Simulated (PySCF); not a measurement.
**B3AsH13N3**

The system: B3AsH13N3, a molecule; neutral, singlet. The structure, one conformer, was relaxed in the gas phase by PBE0-D3(BJ)/def2-SVP. No frequency run checks that it is a minimum.

SMILES: [AsH2][BH-]1[NH2+][BH2-][NH2+][BH2-][NH2+]1

```xyz
20

N     0.060   -1.301   -0.200
B    -1.510   -1.093   -0.368
N    -1.817    0.430   -0.054
B    -0.868    1.098    1.011
N     0.595    1.104    0.382
B     0.929   -0.065   -0.629
As    2.961   -0.574   -0.678
H     0.274   -1.582    0.758
H     0.320   -2.098   -0.781
H    -2.099   -1.787    0.448
H    -1.806   -1.348   -1.526
H    -2.768    0.485    0.308
H    -1.828    0.975   -0.916
H    -0.855    0.390    2.009
H    -1.220    2.245    1.250
H     0.776    1.985   -0.099
H     1.259    1.096    1.157
H     0.590    0.272   -1.754
H     3.453    0.855   -0.890
H     3.189   -0.492    0.838
```
(Å; atoms numbered from 1)

Shieldings: GIAO PBE0/pcSseg-1. Shifts are against computed references at the same level: H TMS (σ 31.27 ppm). Core levels by delta-SCF with SCAN, pcX-2 on the ionised atom and pcseg-1 elsewhere, spin-free X2C; from the vacuum level, for chosen atoms.

**Question.** Give the NMR and core-level values of the distinct atoms.

**Answer.** 
```
atoms         bonded to  σ (ppm)  δ (ppm)  core level (eV)
   N1         2 B + 2 H    219.0        -        1s 406.29
   B2         2 N + 2 H    115.2        -        1s 194.97
   N3         2 B + 2 H    227.6        -        1s 406.28
   B4         2 N + 2 H    118.8        -                -
   N5         2 B + 2 H    206.7        -        1s 406.36
   B6  1 As + 2 N + 1 H    114.5        -        1s 195.27
  As7         1 B + 2 H   1777.2        -                -
   H8               1 N    28.95     2.31                -
   H9               1 N    29.49     1.78                -
  H10               1 B    28.59     2.68                -
  H11               1 B    28.63     2.63                -
  H12               1 N    29.69     1.57                -
  H13               1 N    29.07     2.20                -
  H14               1 B    28.78     2.49                -
  H15               1 B    28.60     2.66                -
  H16               1 N    28.78     2.49                -
  H17               1 N    29.18     2.08                -
  H18               1 B    28.32     2.95                -
  H19              1 As    29.45     1.82                -
  H20              1 As    30.10     1.16                -
```

Values are those of this one static structure; atoms that internal rotation interchanges would show their mean in an NMR spectrum.

**Question.** By CAM-B3LYP/def2-SVPD (TDDFT singlets, Tamm-Dancoff triplets, ionisation by delta-SCF), where does absorption start, and what does vertical ionisation take?

**Answer.** The lowest singlet lies at 5.43 eV (f 0.028), the strongest of the first 6 at 6.82 eV (f 0.136), the lowest triplet at 4.99 eV; vertical ionisation takes 8.64 eV.

Shieldings and excitations lack spin-orbit coupling, which matters at and next to atoms heavier than Zn.

Cost: 3 timed runs behind this (inputs of 20 atoms) took 53 s to 2.8 min of wall time each, on one thread of Arm Neoverse V1. Among them: PBE0/pcSseg-1 NMR shielding, 53 s; TDDFT CAM-B3LYP/def2-SVPD, 2.8 min. The times give a sense of scale, and aren't a controlled comparison. The hosts were shared with other jobs, which can slow a run.
